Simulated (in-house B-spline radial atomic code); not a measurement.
**PBE hybrid excitations of No²⁺**

Method: PBE hybrid with 0.9 exact exchange. Computed with an all-electron radial atomic-structure program (B-spline basis): linear response of the closed shell [Rn] 5f14 with the functional's adiabatic kernel; scalar-relativistic (spin-free one-electron X2C), finite nucleus, no spin-orbit coupling, no double excitations, S, P, D and F terms only; shells from n = 4 respond. Only terms of natural parity with L up to 3 were computed.

Spin-orbit coupling is strong here, so these LS terms don't match observed levels.

Command:
```bash
python run_td.py task.json out
```
Settings (radii: box in bohr, nucleus in fm):
```
Z                        102
electrons                100
configuration            [Rn] 5f14
hamiltonian              x2c
method                   pbeh
box_radius               29.48
exact_exchange_fraction  0.9
rms_radius               5.89892
intervals                72
```

Run time, properties included: 5.7 s on 1 thread of AMD EPYC 9R45 96-Core Processor (Zen 5), with other jobs on the host.

The lowest states, in the order of their Tamm-Dancoff energies; the method's threshold (minus the highest occupied level) is 29.072 eV. Labels give the largest channel, * marks a mixed state, and oscillator strengths are full-response dipole values. Semilocal kernels can invert the small singlet-triplet splittings of Rydberg terms. Energies in eV:

| state | full response | Tamm-Dancoff | oscillator strength |
| --- | --- | --- | --- |
| 5f → 7s 3F | 8.033 | 8.064 | - |
| 5f → 7s 1F | 8.235 | 8.249 | - |
| 5f → 6d 3P | 8.113 | 8.340 | - |
| 5f → 6d 3F | 9.509 | 9.608 | - |
| 5f → 6d 1F | 10.174 | 10.186 | - |
| 5f → 6d 1P | 10.647 | 11.096 | 0.292 |
| 5f → 7p 3D | 14.341 | 14.357 | - |
| 5f → 7p 1D | 14.603 | 14.621 | - |
| 5f → 8s 3F | ? | ? | - |
| 5f → 8s 1F | 19.246 | 19.248 | - |
| 5f → 7d 3P | 20.138 | 20.159 | - |
| 5f → 7d 3F | 20.356 | 20.368 | - |
| 5f → 7d 1F | 20.454 | 20.456 | - |
| 5f → 7d 1P | 20.439 | 20.482 | 6.89e-06 |
| 5f → 8p 3D | 21.337 | 21.342 | - |
| 5f → 8p 1D | 21.423 | 21.429 | - |
| 5f → 6f 3S | 21.558 | 21.568 | - |
| 5f → 6f 3D | 21.711 | 21.715 | - |
| 5f → 6f 1D | 21.776 | 21.780 | - |
| 5f → 6f 1S | 22.090 | 22.148 | - |
| 5f → 9s 3F | 23.230 | 23.232 | - |
| 5f → 9s 1F | ? | ? | - |

Task: Where does 5f → 8s 3F lie?

Result: At 19.201 eV in full response, 19.206 eV in Tamm-Dancoff.

Task: Where does 5f → 9s 1F lie?

Result: At 23.250 eV in full response, 23.251 eV in Tamm-Dancoff.

Task: How large is the singlet-triplet splitting of 5f → 7s (F terms) in Tamm-Dancoff?

Result: 0.185 eV, from the unrounded values.

Task: What polarisabilities and dispersion coefficient does the method give?

Result: Dipole 7.863 bohr³, quadrupole 17.03 bohr⁵, C6 56.12 hartree·bohr⁶ for two such species.
